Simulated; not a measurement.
Gas-phase electronic energies from the program, PBE0-D4/def2-TZVP geometries. CBS: MP2 limit from def2 TZ/QZ plus the TZ coupled-cluster correction, frozen cores. This one scheme is used for every species. Functionals use def2-TZVPP. B3LYP here is the variant with VWN-RPA as its local correlation; programs differ in this. HSE06 is defined as in plane-wave codes. Triplets are unrestricted, without spin–orbit coupling. One conformer a species, not always the lowest.

Consider the formal loss of a carbene: `C[NH][Al]([Cl])[Cl]` → `[CH2]` (triplet) + `[NH2][Al]([Cl])[Cl]`.

```json
{"level": "LDA (SPW92)", "ΔE (kcal/mol)": "112.0", "difference from CCSD(T)/CBS": "18.2"}
{"level": "PBE-D4", "ΔE (kcal/mol)": "96.2", "difference from CCSD(T)/CBS": "2.4"}
{"level": "revPBE-D4", "ΔE (kcal/mol)": "93.2", "difference from CCSD(T)/CBS": "-0.6"}
{"level": "r2SCAN-D4", "ΔE (kcal/mol)": "88.5", "difference from CCSD(T)/CBS": "-5.3"}
{"level": "B97M-V", "ΔE (kcal/mol)": "93.9", "difference from CCSD(T)/CBS": "0.1"}
{"level": "PBE0-D4", "ΔE (kcal/mol)": "93.8", "difference from CCSD(T)/CBS": "0.0"}
{"level": "B3LYP-D4", "ΔE (kcal/mol)": "93.0", "difference from CCSD(T)/CBS": "-0.8"}
{"level": "r2SCANh-D4", "ΔE (kcal/mol)": "88.1", "difference from CCSD(T)/CBS": "-5.7"}
{"level": "r2SCAN0-D4", "ΔE (kcal/mol)": "87.5", "difference from CCSD(T)/CBS": "-6.3"}
{"level": "HSE06-D4", "ΔE (kcal/mol)": "93.9", "difference from CCSD(T)/CBS": "0.1"}
{"level": "BHLYP-D4", "ΔE (kcal/mol)": "90.1", "difference from CCSD(T)/CBS": "-3.7"}
{"level": "CAM-B3LYP-D4", "ΔE (kcal/mol)": "93.9", "difference from CCSD(T)/CBS": "0.1"}
{"level": "B2PLYP", "ΔE (kcal/mol)": "92.0", "difference from CCSD(T)/CBS": "-1.8"}
{"level": "PBE-QIDH", "ΔE (kcal/mol)": "93.0", "difference from CCSD(T)/CBS": "-0.8"}
{"level": "PBE", "ΔE (kcal/mol)": "94.7", "difference from CCSD(T)/CBS": "0.9"}
{"level": "revPBE", "ΔE (kcal/mol)": "88.7", "difference from CCSD(T)/CBS": "-5.1"}
{"level": "BLYP", "ΔE (kcal/mol)": "90.1", "difference from CCSD(T)/CBS": "-3.7"}
{"level": "r2SCAN", "ΔE (kcal/mol)": "88.1", "difference from CCSD(T)/CBS": "-5.7"}
{"level": "PBE0", "ΔE (kcal/mol)": "92.5", "difference from CCSD(T)/CBS": "-1.3"}
{"level": "B3LYP", "ΔE (kcal/mol)": "90.7", "difference from CCSD(T)/CBS": "-3.1"}
{"level": "r2SCANh", "ΔE (kcal/mol)": "87.6", "difference from CCSD(T)/CBS": "-6.2"}
{"level": "r2SCAN0", "ΔE (kcal/mol)": "87.0", "difference from CCSD(T)/CBS": "-6.8"}
{"level": "HSE06", "ΔE (kcal/mol)": "92.7", "difference from CCSD(T)/CBS": "-1.1"}
{"level": "BHLYP", "ΔE (kcal/mol)": "88.3", "difference from CCSD(T)/CBS": "-5.5"}
{"level": "CAM-B3LYP", "ΔE (kcal/mol)": "92.6", "difference from CCSD(T)/CBS": "-1.2"}
{"level": "LC-ωPBE", "ΔE (kcal/mol)": "91.3", "difference from CCSD(T)/CBS": "-2.5"}
{"level": "RPA@PBE/def2-TZVPP", "ΔE (kcal/mol)": "91.0", "difference from CCSD(T)/CBS": "-2.8"}
{"level": "HF/def2-SVP", "ΔE (kcal/mol)": "63.0", "difference from CCSD(T)/CBS": "-30.8"}
{"level": "MP2/def2-SVP", "ΔE (kcal/mol)": "93.5", "difference from CCSD(T)/CBS": "-0.3"}
{"level": "CCSD/def2-SVP", "ΔE (kcal/mol)": "90.2", "difference from CCSD(T)/CBS": "-3.6"}
{"level": "CCSD(T)/def2-SVP", "ΔE (kcal/mol)": "92.2", "difference from CCSD(T)/CBS": "-1.6"}
{"level": "HF/def2-TZVPP", "ΔE (kcal/mol)": "59.5", "difference from CCSD(T)/CBS": "-34.3"}
{"level": "MP2/def2-TZVPP", "ΔE (kcal/mol)": "94.0", "difference from CCSD(T)/CBS": "0.2"}
{"level": "SCS-MP2/def2-TZVPP", "ΔE (kcal/mol)": "94.8", "difference from CCSD(T)/CBS": "1.0"}
{"level": "CCSD/def2-TZVPP", "ΔE (kcal/mol)": "88.9", "difference from CCSD(T)/CBS": "-4.9"}
{"level": "HF/def2-QZVPP", "ΔE (kcal/mol)": "59.5", "difference from CCSD(T)/CBS": "-34.3"}
{"level": "MP2/def2-QZVPP", "ΔE (kcal/mol)": "95.3", "difference from CCSD(T)/CBS": "1.5"}
{"level": "SCS-MP2/def2-QZVPP", "ΔE (kcal/mol)": "96.4", "difference from CCSD(T)/CBS": "2.6"}
{"level": "HF/CBS(def2)", "ΔE (kcal/mol)": "59.5", "difference from CCSD(T)/CBS": "-34.3"}
{"level": "MP2/CBS(def2)", "ΔE (kcal/mol)": "96.3", "difference from CCSD(T)/CBS": "2.5"}
{"level": "CCSD(T)/CBS", "ΔE (kcal/mol)": "93.8", "difference from CCSD(T)/CBS": "0"}
```

Largest T1 diagnostic among the species: 0.011.

In def2-TZVPP, CCSD(T) changes the Hartree–Fock value by +32.1 kcal/mol (the triples alone add +2.7 kcal/mol) and MP2 changes it by +34.5 kcal/mol. From r2SCAN to r2SCAN0 (25 % exact exchange), in def2-TZVPP and without D4, ΔE moves by −1.1 kcal/mol. Leaving LDA and LC-ωPBE aside and taking each functional with its dispersion term where it has one, the values, not all of them listed here, spread over 9.5 kcal/mol, from r2SCAN0-D4 to ωB97X-V. LDA lies +17.3 kcal/mol from PBE without D4.

CCSD(T)/CBS has its own doubt, a few kJ/mol and more with outer-core shells, so smaller differences from it don't rank the levels.

Wall-clock times of runs on species here (3 to 9 atoms): CCSD(T)/def2-SVP single point (3 runs), 0.46 to 2.6 s each on 2 to 4 threads; PBE0-D4/def2-TZVPP single point (3 runs), 0.5 to 3.2 s each on 2 to 4 threads; HSE06-D4/def2-TZVPP single point, 3.5 s on 2 threads; r2SCANh-D4/def2-TZVPP single point (3 runs), 0.81 to 6 s each on 2 to 4 threads; B97M-V/def2-TZVPP single point (3 runs), 1.1 to 9.5 s each on 2 to 4 threads; PBE0-D4/def2-TZVP vibrational analysis (3 runs), 1.9 s to 1.8 min each on 2 to 4 threads. They ran on AMD EPYC 7R13 or Arm Neoverse V2 (where recorded). Some hosts were shared, so the times are rough. The program was a development build.
